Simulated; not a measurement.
`C[N](C)[Zn][OH]` + HBr → `C[N](C)[Zn][Br]` + H₂O at 298.15 K and 1 bar (ligand exchange at a Zn–O bond).

Program: an electronic-structure code. Geometries: PBE0-D4/def2-TZVP. ΔE: electronic, gas phase. CCSD(T)/CBS adds triple-zeta CCSD(T) − MP2 to the extrapolated MP2 energy (def2 sets, frozen cores). This one scheme is used for every species. For Br outer-core shells are correlated without core-valence functions, which leaves a few kJ/mol of doubt a bond. Scalar relativity is left out up to krypton. One conformer a species, not always the lowest.

```json
{"species": "`C[N](C)[Zn][OH]`", "CCSD(T)/CBS energy (Eh)": "-1988.58236", "H − E (kJ/mol)": "270.8", "S (J/(mol·K))": "369.2"}
{"species": "HBr", "CCSD(T)/CBS energy (Eh)": "-2573.91920", "H − E (kJ/mol)": "24.6", "S (J/(mol·K))": "198.6"}
{"species": "`C[N](C)[Zn][Br]`", "CCSD(T)/CBS energy (Eh)": "-4486.16677", "H − E (kJ/mol)": "238.5", "S (J/(mol·K))": "379.2"}
{"species": "H₂O", "CCSD(T)/CBS energy (Eh)": "-76.37941", "H − E (kJ/mol)": "66.4", "S (J/(mol·K))": "188.7"}
```

H − E and S are ideal-gas, rigid-rotor, harmonic terms from PBE0-D4/def2-TZVP, for one conformer and one mirror image of each species. 1 Eh = 2625.50 kJ/mol, R = 8.31446 J/(mol·K).

By hand: ΔE, ΔH, ΔS and ΔG.

ΔE = (-4486.16677) + (-76.37941) − (-1988.58236) − (-2573.91920) = -0.04462 Eh = -117.1 kJ/mol. Δ(H − E) = 238.5 + 66.4 − 270.8 − 24.6 = 9.5, so ΔH = -107.6 kJ/mol. ΔS = 379.2 + 188.7 − 369.2 − 198.6 = 0.1 J/(mol·K). ΔG = -107.6 − 298.15 × (0.1)/1000 = -107.6 kJ/mol.

By hand: the equilibrium constant, and the temperature at which ΔG would vanish if ΔH and ΔS stayed fixed.

log₁₀ K = −ΔG/(RT ln 10) = 18.9. ΔH and −TΔS have one sign here, so there is no such temperature. One of them is within its doubt of zero, so this could turn.

The number of gas molecules stays the same, so ΔS is small and ΔH decides. A doubt of 5 kJ/mol in ΔE shifts log₁₀ K by 0.9 here. Other conformers and mirror images would add mixing entropy, several J/(mol·K) or more a flexible species. Modes under 60 cm⁻¹, often nearly free rotors, make the harmonic entropy too high. These are equilibria of isolated gas molecules and say nothing of rates. Largest T1 diagnostic: 0.016 (customary marks: 0.02 for closed shells, 0.045 for open ones).

Wall-clock times of runs on species here (2 to 12 atoms): PBE0-D4/def2-TZVP relaxation (4 runs), 0.8 to 87 s each on 2 to 4 threads, plus one NVIDIA H100 GPU for one of the runs; PBE0-D4/def2-TZVP vibrational analysis (4 runs), 0.8 s to 6.3 min each on 2 to 4 threads, plus one NVIDIA H100 GPU for one of the runs. They ran on AMD EPYC 7R13 or Arm Neoverse V1 (where recorded). Some hosts and some GPUs were shared, and the program was a development build.
